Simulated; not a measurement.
Reactions of AlBrH₄O₂Si, SMILES `[OH][Al]([Br])[O][SiH3]`.

Gas-phase electronic energies from the program, PBE0-D4/def2-TZVP geometries. CCSD(T)/CBS adds triple-zeta CCSD(T) − MP2 to the extrapolated MP2 energy (def2 sets, frozen cores). This one scheme is used for every species. DFT in def2-TZVPP. For Br, Ge outer-core shells are correlated without core-valence functions, which leaves a few kJ/mol of doubt a bond. Scalar relativity is left out up to krypton. Each species was taken in one conformer, which may not be the lowest.

```json
{"reaction": "`[OH][Al]([Br])[O][SiH3]` + `[SiH3]Br` → `[OH][Al]([Br])[Br]` + `[SiH3]O[SiH3]`", "ωB97M-V (kJ/mol)": "-13", "CCSD(T)/CBS(def2) (kJ/mol)": "-14"}
{"reaction": "`[OH][Al]([Br])[O][SiH3]` + `[SiH3][GeH3]` → `[SiH3][O][AlH][Br]` + `[OH][GeH2][SiH3]`", "ωB97M-V (kJ/mol)": "117", "CCSD(T)/CBS(def2) (kJ/mol)": "120"}
{"reaction": "`[OH][Al]([Br])[O][SiH3]` + `Cl[SiH2][O][GeH3]` → `[SiH3][O][Al]([Cl])[Br]` + `O[SiH2][O][GeH3]`", "ωB97M-V (kJ/mol)": "-22", "CCSD(T)/CBS(def2) (kJ/mol)": "-23"}
{"reaction": "`[OH][Al]([Br])[O][SiH3]` + `BCC(F)Cl` → `[OH][Al]([F])[O][SiH3]` + `BCC(Cl)Br`", "ωB97M-V (kJ/mol)": "-21", "CCSD(T)/CBS(def2) (kJ/mol)": "-34"}
{"reaction": "`[OH][Al]([Br])[O][SiH3]` + `BOC` → `BO[SiH3]` + `C[O][Al]([OH])[Br]`", "ωB97M-V (kJ/mol)": "36", "CCSD(T)/CBS(def2) (kJ/mol)": "38"}
{"reaction": "`[OH][Al]([Br])[O][SiH3]` + `NBF` → `FBN[SiH3]` + `[OH][Al]([OH])[Br]`", "ωB97M-V (kJ/mol)": "64", "CCSD(T)/CBS(def2) (kJ/mol)": "65"}
{"reaction": "`[OH][Al]([Br])[O][SiH3]` + `[SiH3][O][AlH][SiH3]` → `[OH][Al]([O][SiH3])[O][SiH3]` + `[SiH3][AlH][Br]`", "ωB97M-V (kJ/mol)": "-4", "CCSD(T)/CBS(def2) (kJ/mol)": "-5"}
```

Largest T1 diagnostic: 0.014, for `BOC`.

Wall-clock times of runs on species here (5 to 13 atoms): PBE0-D4/def2-TZVPP single point (22 runs), 0.45 to 7.5 s each; wB97M-V/def2-TZVPP single point (22 runs), 1.6 to 25 s each; PBE0-D4/def2-TZVP relaxation (22 runs), 3 s to 5.7 min each; PBE0-D4/def2-TZVP vibrational analysis (19 runs), 11 s to 7.6 min each. They ran on 2 to 8 threads of various AMD EPYC, Arm Neoverse and Intel Xeon processors (where recorded). Some hosts were shared, and the program was a development build.
